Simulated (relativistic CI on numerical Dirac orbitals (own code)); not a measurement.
## Charge states of polonium

These numbers are calculated, not measured: Dirac-Coulomb-Breit CI, orbitals from a KLI potential per configuration, model QED (radiative potential, 1s self-energy scaled to tabulated hydrogen-like ionisation energies), valence Slater integrals scaled by 0.9 (own radial code, finite nucleus).

Each species is treated in one configuration, given outside its closed core. Radial values are for the open shell of highest l, unscaled and averaged over j; ζ includes the Breit term. Labels give the leading LS character, summed over repeated terms.

```
  Ion  Configuration  Its lowest level  LS weight (%)    g_J  g√(J(J+1))   ζ (cm⁻¹)  ⟨r⟩ (bohr)  ⟨r²⟩ (bohr²)
Po48+     3d¹⁰4s²4p⁶               ¹S0            100               0.00                                     
Po49+     3d¹⁰4s²4p⁵            ²P°3/2            100  1.327        2.57     996000      0.3433        0.1337
Po50+     3d¹⁰4s²4p⁴               ³P2             68  1.336        3.27  1.008e+06      0.3417        0.1324
Po51+     3d¹⁰4s²4p³   J = 3/2 (mixed)             48  1.346        2.61  1.019e+06      0.3401        0.1312
Po52+     3d¹⁰4s²4p²               ³P0             69               0.00  1.031e+06      0.3384          0.13
Po53+      3d¹⁰4s²4p            ²P°1/2            100  0.656        0.57  1.043e+06      0.3369        0.1288
Po54+        3d¹⁰4s²               ¹S0            100               0.00                                     
Po55+         3d¹⁰4s             ²S1/2            100  1.992        1.73                 0.3247        0.1189
Po56+           3d¹⁰               ¹S0            100               0.00                                     
Po57+            3d⁹             ²D5/2            100  1.186        3.51     396000      0.1488       0.02572
Po58+            3d⁸               ³F4             84  1.196        5.35     402500      0.1479       0.02536
Po59+            3d⁷             ⁴F9/2             54  1.203        5.99     409000      0.1469       0.02501
Po60+            3d⁶     J = 4 (mixed)             42  1.213        5.42     415700      0.1459       0.02467
Po61+            3d⁵   J = 5/2 (mixed)             27  1.231        3.64     422400       0.145       0.02433
Po62+            3d⁴               ³P0             61               0.00     429300       0.144       0.02401
Po63+            3d³   J = 3/2 (mixed)             42  0.743        1.44     436200      0.1431       0.02369
Po64+            3d²               ³F2             71  0.765        1.87     443200      0.1422       0.02337
Po65+             3d             ²D3/2            100  0.782        1.51     450400      0.1413       0.02307
Po66+         3s²3p⁶               ¹S0            100               0.00                                     
Po67+         3s²3p⁵            ²P°3/2            100  1.316        2.55  3.481e+06      0.1564       0.02843
Po68+         3s²3p⁴               ³P2             68  1.321        3.24  3.516e+06      0.1557       0.02818
Po69+         3s²3p³   J = 3/2 (mixed)             49  1.327        2.57   3.55e+06       0.155       0.02794
Po70+         3s²3p²               ³P0             68               0.00  3.585e+06      0.1544        0.0277
Po71+          3s²3p            ²P°1/2            100  0.640        0.55   3.62e+06      0.1537       0.02746
```

Time and hardware: 24 timed runs behind this took 0.07 to 0.1 s of wall time each (median 0.09 s), on one thread (processor not recorded).
